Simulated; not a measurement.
The numbers below are computed, except where a source is named.
Exchange energies: the exact (Fock) value of the Kohn-Sham orbitals and density-functional approximations, in hartree. Species: Li [He] 2s1; Zn [Ar] 3d10 4s2; No2+ [Rn] 5f14. Code: a radial shooting solver on a logarithmic mesh with Libxc functionals. Model: non-relativistic Kohn-Sham, r2SCAN, spin-polarised, spherical densities, point nucleus; meta-GGA in the generalised Kohn-Sham scheme. Every spin shell is full or empty, so the densities are truly spherical. Functionals are evaluated on that one density, not self-consistently.

functional        Li        Zn      No2+
exact       -1.77731  -69.4940  -511.601
LDA          -1.5360   -65.571   -494.34
PBEsol       -1.6777   -67.860   -503.42
revPBE       -1.7807   -69.603   -510.40
RPBE         -1.7862   -69.661   -510.54
PW91         -1.7617   -69.756   -511.92
PW86         -1.7875   -69.865   -509.34
SOGGA        -1.6744   -67.846   -503.39
B86b         -1.7722   -69.807   -511.62
APBE         -1.7841   -70.083   -512.73
revTPSS      -1.7828   -69.202   -507.21
TASK         -1.7655   -67.801   -503.29
MVS          -1.7794   -69.665   -511.91

Run times: 3 timed runs behind this took 0.13 to 0.36 s of wall time each, on one thread (processor not recorded).
